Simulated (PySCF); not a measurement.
Isomers of C5H4ClFO, one GFN2-xTB conformer each. Single-point energies are computed at PBE0/pcSseg-1 (PySCF, gas phase, no added dispersion term), electronic only.

Question: Rank them by PBE0/pcSseg-1 energy, lowest first (kcal/mol).
A. `[CH3:1]/[C:2](=[CH:3]\[Cl:4])[C:5]([F:6])=[C:7]=[O:8]` with C1–C2–C5–F6 180°
B. `[CH2:1]=[CH:2]/[CH:3]=[C:4](/[Cl:5])[C:6](=[O:7])[F:8]` with C1–C2–C3–C4 180°, C3–C4–C6–O7 0°
C. `F[C@@H]1C=CO/C1=C/Cl`
D. `FC1=COC(Cl)=CC1`

Answer: B (0.0), D (13.9), C (17.8), A (27.5).

As drawn, the highest has cumulated double bonds, which the lowest lacks. GFN2-xTB itself gives, in the same order: 14.8, 0.0, 6.4, 23.4. GFN2-xTB puts FC1=COC(Cl)=CC1 lowest instead; measured from each level's own lowest isomer, the values differ by up to 14.8 kcal/mol (C=C/C=C(/Cl)C(=O)F: 14.8 against 0.0).

Q: Which frontier levels, dipoles and rotational constants go with these structures?

A: 
```csv
SMILES,"HOMO (eV, PBE0/pcSseg-1)",LUMO (eV),dipole (D),"A, B, C (MHz)"
C=C/C=C(/Cl)C(=O)F,-7.48,-2.79,3.68,"2474, 1220, 816.9"
FC1=COC(Cl)=CC1,-6.64,-0.30,1.29,"5258, 979.6, 830.0"
F[C@@H]1C=CO/C1=C/Cl,-6.82,-1.03,2.50,"3467, 1242, 960.5"
C/C(=C\Cl)C(F)=C=O,-6.46,-2.45,0.97,"3785, 869.3, 710.1"
```

Time and hardware: 4 timed runs behind this (PBE0/pcSseg-1 NMR shielding; inputs of 12 atoms) took 20 to 75 s of wall time each, on one thread of various Arm Neoverse and Intel Xeon processors (where recorded). Some hosts were shared with other jobs.
